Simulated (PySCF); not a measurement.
Intended: N$_{2}$ (SMILES N#N), singlet, at a GFN2-xTB geometry, MP2/aug-cc-pVDZ (PySCF).

The PySCF input:
```python
from pyscf import gto, scf, mp

mol = gto.M(
    atom='''
N    -0.00000000   -0.00000000   -0.54911021
Nn     0.00000000    0.00000000    0.54911021
''',
    basis='aug-cc-pvdz',
    charge=0,
    spin=0,
    verbose=4,
)

mf = scf.RHF(mol)
mf.kernel()

pt = mp.MP2(mf)
pt.kernel()
print('E(MP2) = %.10f' % pt.e_tot)
```

The log (banner, timings and long lists left out):

```
Traceback (most recent call last):
  File "input.py", line 3, in <module>
  File "site-packages/pyscf/gto/mole.py", line 119, in M
  File "site-packages/pyscf/gto/mole.py", line 2558, in build
  File "site-packages/pyscf/gto/mole.py", line 394, in format_atom
  File "site-packages/pyscf/gto/mole.py", line 394, in <listcomp>
  File "site-packages/pyscf/gto/mole.py", line 373, in str2atm
  File "site-packages/pyscf/data/elements.py", line 1218, in _atom_symbol
RuntimeError: Unsupported atom symbol NN
```

Q: What went wrong, and how is it mended?

A: The element symbol of atom 2 was typed as Nn. The program stops before any SCF cycle: `RuntimeError: Unsupported atom symbol NN`. Mend: type N.
```diff
     atom='''
-N    -0.00000000   -0.00000000   -0.54911021
-Nn     0.00000000    0.00000000    0.54911021
+N    -0.000000   -0.000000   -0.549110
+N     0.000000    0.000000    0.549110
 ''',
```
The mended run converges to -109.28266 Eh.
